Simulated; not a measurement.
`OC(O)(F)[SiH3]` + `C[SiH](N)O` → `C[SiH](N)O[SiH3]` + `OC(O)F`  (ligand exchange at the Si–C bond)

Calculated with an electronic-structure code (gas phase, PBE0-D4/def2-TZVP geometries, no zero-point term in ΔE). CCSD(T)/CBS adds triple-zeta CCSD(T) − MP2 to the extrapolated MP2 energy (def2 sets, frozen cores). Functionals use def2-TZVPP. Each species was taken in one conformer, which may not be the lowest.

| level | ΔE (kcal/mol) | difference from CCSD(T)/CBS |
| --- | --- | --- |
| PBE-D4 | -29.2 | 4.3 |
| r2SCAN-D4 | -32.6 | 0.9 |
| PBE0-D4 | -32.0 | 1.5 |
| r2SCAN | -32.4 | 1.1 |
| PBE0 | -31.7 | 1.8 |
| CCSD/def2-TZVPP | -35.1 | -1.6 |
| HF/def2-QZVPP | -40.9 | -7.4 |
| SCS-MP2/def2-QZVPP | -35.6 | -2.1 |
| HF/CBS(def2) | -40.9 | -7.4 |
| MP2/CBS(def2) | -34.4 | -0.9 |
| CCSD(T)/CBS | -33.5 | 0 |

Largest T1 diagnostic among the species: 0.013.

From PBE to PBE0 (25 % exact exchange), in def2-TZVPP and without D4, ΔE moves by −2.8 kcal/mol. In def2-TZVPP, CCSD(T) changes the Hartree–Fock value by +6.3 kcal/mol (the triples alone add +1.0 kcal/mol) and MP2 changes it by +5.4 kcal/mol.

CCSD(T)/CBS has its own doubt, a few kJ/mol and more with outer-core shells, so smaller differences from it don't rank the levels.

Wall times of runs on species here: PBE0-D4/def2-TZVP vibrational analysis (2 runs), 60 s to 2.5 min each. They ran on 2 threads of Arm Neoverse V1 (where recorded). Some shared hosts; development build.
